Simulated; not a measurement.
An input meant for Cu(hfac)(C2Me2) (C9H7CuF6O2) (charge 0, singlet; atoms displaced at random, 0.15 Å in each coordinate).

```yaml
crystal:
  periodic: [false, false, false]
  atoms:
    - {symbol: Cu, position_ang: [-0.436798, -0.675015, 0.124513]}
    - {symbol: O, position_ang: [1.238391, -0.324996, -0.701936]}
    - {symbol: C, position_ang: [1.816486, 0.950140, -0.633887]}
    - {symbol: C, position_ang: [3.294700, 0.799101, -1.241509]}
    - {symbol: F, position_ang: [4.125551, 0.021994, -0.838404]}
    - {symbol: F, position_ang: [3.481138, 1.821747, -0.968113]}
    - {symbol: F, position_ang: [2.947114, 0.819088, -2.489530]}
    - {symbol: C, position_ang: [1.247965, 1.957553, 0.118584]}
    - {symbol: C, position_ang: [-0.261866, 1.972990, 0.454755]}
    - {symbol: C, position_ang: [-0.504405, 3.402499, 1.373698]}
    - {symbol: F, position_ang: [-1.018055, 3.115072, 2.199158]}
    - {symbol: F, position_ang: [-1.548483, 3.933758, 0.198772]}
    - {symbol: F, position_ang: [0.296095, 4.245121, 1.315316]}
    - {symbol: O, position_ang: [-0.892095, 0.849482, 0.700205]}
    - {symbol: H, position_ang: [1.854913, 2.913035, 0.274033]}
    - {symbol: C, position_ang: [-0.985587, -2.559121, -0.115403]}
    - {symbol: C, position_ang: [-0.166210, -3.858803, -0.765492]}
    - {symbol: C, position_ang: [-1.995141, -2.143892, 0.530548]}
    - {symbol: C, position_ang: [-3.125140, -1.950565, 1.023353]}
    - {symbol: H, position_ang: [0.867867, -3.934166, -0.501562]}
    - {symbol: H, position_ang: [0.452663, -3.380610, -1.950858]}
    - {symbol: H, position_ang: [0.152663, -3.430610, -2.000858]}
    - {symbol: H, position_ang: [-3.689237, -2.298422, 1.293495]}
    - {symbol: H, position_ang: [-3.581964, -0.949584, 0.470343]}
    - {symbol: H, position_ang: [-2.998504, -1.173807, 2.095638]}
basis:
  gaussian: {orbitals: def2-TZVPP, fitting: {mean_field: def2-universal-jkfit}}
hamiltonian: {xc: {name: revPBE}}
scf: {lower_state_search: full}
```

```sh
$ dft run in.yaml --threads 2 --pin off --events-out ev --progress --plain --max-ram 31744MiB --backend cuda --devices 0, --max-vram 18GiB
```

Shortened log:

```
Functional definition: revPBE
1681 factors; integrals over basis functions are off by at most 1.6e0 eV
mean field evaluation 1: about -74409.9152 eV, gradient 1.3e2 eV
mean field evaluation 2: about -74409.9068 eV, gradient 1.3e2 eV
mean field evaluation 4: about -74423.9202 eV, gradient 1.4e2 eV
mean field evaluation 8: about -74444.1056 eV, gradient 1.6e1 eV
mean field evaluation 16: about -74444.6764 eV, gradient 3.0e-2 eV
mean field evaluation 32: about -74373.7072 eV, gradient 1.6e2 eV
mean field evaluation 64: about -74315.1631 eV, gradient 2.1e2 eV
mean field -74444.67639138 eV, -2735.7913969693 hartree, gradient 3.1e-5 eV, S^2 0.000000; 3 other end points of the search recorded, 0 dependent functions left out
reference -74444.67647108 eV, -2735.7913998982 hartree; 80, 80 occupied and 609, 609 virtual orbitals, 1681 factors
Total energy: -74444.67647108 eV, -2735.7913998982 hartree
```

In this input one atom was put on top of another. The calculation finished and met its thresholds. The result belongs to that input, not to the species as meant.

The run behind this (25 atoms in its input) took 6.5 s of wall time on one NVIDIA H100 GPU, with 2 threads of AMD EPYC 7R13. The host and GPU were shared, so the time is rough. The program was a development build.
